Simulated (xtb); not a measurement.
xtb input (GFN2-xTB):

```bash
xtb mol.xyz --gfn 2 --sp --chrg 0 --uhf 1
```
mol.xyz:
```
10

Si    -2.10061707    -0.49285537     0.14909133
C     -0.25014273    -0.24387016     0.01127750
N      0.61383218    -1.22578530    -0.09147339
C      1.91536413    -0.79235900    -0.17937112
C      2.00617691     0.55805214    -0.13933336
S      0.50600420     1.34256086     0.00688810
H     -2.72117123     0.84761695     0.24510796
H     -2.60254253    -1.19663080    -1.05030696
H     -2.41163884    -1.28095115     1.36068358
H      2.72270933    -1.50147432    -0.26809732
```

End of the output:

```
         :::::::::::::::::::::::::::::::::::::::::::::::::::::
         ::                     SUMMARY                     ::
         :::::::::::::::::::::::::::::::::::::::::::::::::::::
         :: total energy             -16.238208237719 Eh    ::
         :: gradient norm              0.036126317367 Eh/a0 ::
         :: HOMO-LUMO gap              2.606253099984 eV    ::
         ::.................................................::
         :: SCC energy               -16.416666125499 Eh    ::
         :: -> isotropic ES            0.017107753979 Eh    ::
         :: -> anisotropic ES          0.002673970028 Eh    ::
         :: -> anisotropic XC          0.008655824244 Eh    ::
         :: -> dispersion             -0.008662737064 Eh    ::
         :: repulsion energy           0.178457887781 Eh    ::
         :: add. restraining           0.000000000000 Eh    ::
         :: total charge               0.000000000000 e     ::
         :::::::::::::::::::::::::::::::::::::::::::::::::::::

           -------------------------------------------------
          |                Property Printout                |
           -------------------------------------------------

    * Orbital Energies and Occupations

         #    Occupation            Energy/Eh            Energy/eV
      -------------------------------------------------------------
         1        2.0000           -0.7452581             -20.2795
       ...           ...                  ...                  ...
         4        2.0000           -0.6185184             -16.8307
         5        2.0000           -0.5761858             -15.6788
         6        2.0000           -0.5448304             -14.8256
         7        2.0000           -0.5235703             -14.2471
         8        2.0000           -0.5135861             -13.9754
         9        2.0000           -0.4714842             -12.8297
        10        2.0000           -0.4461100             -12.1393
        11        2.0000           -0.4443323             -12.0909
        12        2.0000           -0.4403613             -11.9828
        13        2.0000           -0.4274519             -11.6316
        14        2.0000           -0.4062904             -11.0557
        15        2.0000           -0.4033043             -10.9745
        16        1.0000           -0.3705866             -10.0842 (HOMO)
        17                         -0.2748086              -7.4779 (LUMO)
        18                         -0.2195183              -5.9734
        19                         -0.2069563              -5.6316
        20                         -0.1943172              -5.2876
        21                         -0.1836395              -4.9971
        22                         -0.1763315              -4.7982
        23                         -0.1163558              -3.1662
        24                         -0.0860776              -2.3423
        25                         -0.0860636              -2.3419
        26                          0.0056581               0.1540
        27                          0.0288226               0.7843
       ...                                ...                  ...
        38                          0.6518193              17.7369
      -------------------------------------------------------------
                  HL-Gap            0.0957780 Eh            2.6063 eV
             Fermi-level           -0.3548115 Eh           -9.6549 eV

     #   Z          covCN         q      C6AA      α(0)
     1  14 Si       3.668     0.451    98.591    19.028
     2   6 C        2.876    -0.010    28.253     8.714
     3   7 N        1.971    -0.212    26.420     7.623
     4   6 C        3.088     0.038    27.047     8.525
     5   6 C        2.011    -0.055    32.500     9.207
     6  16 S        2.262    -0.024   142.052    20.060
     7   1 H        0.913    -0.086     5.110     3.536
     8   1 H        0.914    -0.077     4.825     3.436
     9   1 H        0.914    -0.077     4.825     3.436
    10   1 H        0.926     0.052     2.296     2.369

 Mol. C6AA /au·bohr⁶  :       2618.633951
 Mol. C8AA /au·bohr⁸  :      93515.524791
 Mol. α(0) /au        :         85.933103

Wiberg/Mayer (AO) data.
largest (>0.10) Wiberg bond orders for each atom

 ---------------------------------------------------------------------------
     #   Z sym  total        # sym  WBO       # sym  WBO       # sym  WBO
 ---------------------------------------------------------------------------
     1  14 Si   3.615 --     7 H    0.900     9 H    0.895     8 H    0.895
                             2 C    0.860
     2   6 C    3.896 --     3 N    1.594     6 S    1.186     1 Si   0.860
                             5 C    0.123
     3   7 N    3.201 --     2 C    1.594     4 C    1.227     5 C    0.198
                             6 S    0.165
     4   6 C    3.967 --     5 C    1.637     3 N    1.227    10 H    0.960
     5   6 C    3.259 --     4 C    1.637     6 S    1.265     3 N    0.198
                             2 C    0.123
     6  16 S    2.722 --     5 C    1.265     2 C    1.186     3 N    0.165
     7   1 H    0.992 --     1 Si   0.900
     8   1 H    0.994 --     1 Si   0.895
     9   1 H    0.994 --     1 Si   0.895
    10   1 H    0.997 --     4 C    0.960
 ---------------------------------------------------------------------------

Topologies differ in total number of bonds
Writing topology from bond orders to xtbtopo.mol

molecular dipole:
                 x           y           z       tot (Debye)
 q only:       -0.682      -0.025       0.053
   full:       -0.327      -0.005       0.026       0.835
molecular quadrupole (traceless):
                xx          xy          yy          xz          yz          zz
 q only:        3.293      -0.006      -2.202      -0.350      -0.037      -1.092
  q+dip:        1.713      -1.254      -1.998      -0.158       0.020       0.285
   full:        2.708      -0.682      -3.269      -0.195      -0.079       0.561

           -------------------------------------------------
Note: The following floating-point exceptions are signalling: IEEE_UNDERFLOW_FLAG IEEE_DENORMAL
normal termination of xtb
          | TOTAL ENERGY              -16.238208237719 Eh   |
          | GRADIENT NORM               0.036126317367 Eh/α |
          | HOMO-LUMO GAP               2.606253099984 eV   |
           -------------------------------------------------

------------------------------------------------------------------------
------------------------------------------------------------------------
 total:
 SCF:
```
